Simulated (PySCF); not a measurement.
Species: C6H8N (doublet state).
Atom-mapped SMILES: `[H]/[C:1]=[CH:2]\[N:3]=[C:4]1[CH2:5][CH2:6][CH2:7]1` (hydrogens: H8 on C1; H9 on C2; H10, H11 on C5; H12, H13 on C6; H14, H15 on C7)

Cartesian coordinates in Å at the GFN2-xTB level; atoms count from 1:
```xyz
15
C6H8N angstrom
C      2.915    0.306   -0.182
C      2.322   -0.847   -0.075
N      1.041   -1.153   -0.560
C      0.013   -0.457   -0.408
C     -1.384   -0.679   -0.914
C     -1.832    0.568   -0.129
C     -0.382    0.798    0.336
H      2.686    1.239   -0.647
H      2.805   -1.718    0.352
H     -1.472   -0.601   -1.997
H     -1.827   -1.623   -0.601
H     -2.527    0.356    0.680
H     -2.239    1.366   -0.745
H      0.085    1.704   -0.048
H     -0.210    0.749    1.410
```

The hyperfine couplings belong to this conformer and change with its torsions.

Level of theory: UKS B3LYP, pcH-1 on C H N, non-relativistic, mean-field spin-orbit, GIAO (PySCF). Isolated species at its GFN2-xTB geometry (one conformer only). The geometry wasn't refined by DFT: couplings that depend on bond lengths, twists or pyramidal angles can differ widely from those at the functional's own minimum. The frame is twisted about the C2–N3 bond at this geometry (dihedral C1–C2–N3–C4 = -47°); couplings at other torsion angles weren't computed. Stability of the SCF solution: not tested.

Principal values of hyperfine tensors in MHz (contact and dipolar terms together), for some of the nuclei:

```tsv
atom	isotope	A1	A2	A3
C1	13C	254.19	277.28	474.46
H9	1H	66.06	68.10	84.11
H8	1H	5.95	30.01	77.60
C5	13C	8.24	8.38	10.96
N3	14N	-0.30	2.38	15.30
H11	1H	-4.35	-4.16	-1.95
H14	1H	-5.40	-4.88	1.18
H10	1H	-2.68	-2.38	-0.40
```

Task: Give the isotropic coupling of each nucleus in MHz and in mT (g = 2.0022), and the anisotropic part.

Result: a_iso is a third of the trace, T = A − a_iso, and a(mT) = a(MHz)/(g × 13.996).

```json
{"atom": "C1", "a_iso (MHz)": "335.31", "a_iso (mT)": "11.965", "T1": "-81.12", "T2": "-58.03", "T3": "139.15"}
{"atom": "H9", "a_iso (MHz)": "72.76", "a_iso (mT)": "2.596", "T1": "-6.70", "T2": "-4.66", "T3": "11.36"}
{"atom": "H8", "a_iso (MHz)": "37.85", "a_iso (mT)": "1.351", "T1": "-31.90", "T2": "-7.84", "T3": "39.74"}
{"atom": "C5", "a_iso (MHz)": "9.20", "a_iso (mT)": "0.328", "T1": "-0.95", "T2": "-0.81", "T3": "1.77"}
{"atom": "N3", "a_iso (MHz)": "5.79", "a_iso (mT)": "0.207", "T1": "-6.09", "T2": "-3.41", "T3": "9.50"}
{"atom": "H11", "a_iso (MHz)": "-3.49", "a_iso (mT)": "-0.125", "T1": "-0.86", "T2": "-0.67", "T3": "1.54"}
{"atom": "H14", "a_iso (MHz)": "-3.03", "a_iso (mT)": "-0.108", "T1": "-2.37", "T2": "-1.84", "T3": "4.21"}
{"atom": "H10", "a_iso (MHz)": "-1.82", "a_iso (mT)": "-0.065", "T1": "-0.86", "T2": "-0.56", "T3": "1.42"}
```

Task: What spin density at the nucleus of C1 lies behind its contact coupling (g_N = 1.40482)?

Result: a_FC = 800.24 MHz bohr³ × g_N × ρ(0)/(2S). With a_FC = 335.31 MHz and 2S = 1, ρ(0) = 0.2983 bohr⁻³.

Task: C4 (13C, g_N = 1.40482) isn't in the table. Its spin density at the nucleus is -0.008429 bohr⁻³. What is its contact coupling?

Result: By the same relation, a_FC = -9.48 MHz. Its full tensor has the principal values -13.92, -8.26, -6.25 MHz.

Task: Which nucleus of the table has the largest anisotropic coupling, and what is its form?

Result: C1: -81.1, -58.0, 139.2 MHz, rhombic: the two smaller values differ by 17 % of the largest.

Task: What first-order splitting does H8 cause when the field lies along A1, A2 or A3 of its tensor (g taken as isotropic, no quadrupole term)?

Result: 2 lines (I = 1/2), spaced by |A_i|/(g × 13.996): 0.21, 1.07, 2.77 mT along the axes of A1, A2 and A3.

Cost: the PySCF run behind this (15 atoms in its input) took 42 s (wall time) on one thread of Arm Neoverse V2, with a peak memory of 0.95 GiB. The host was shared with other jobs, which can slow a run.
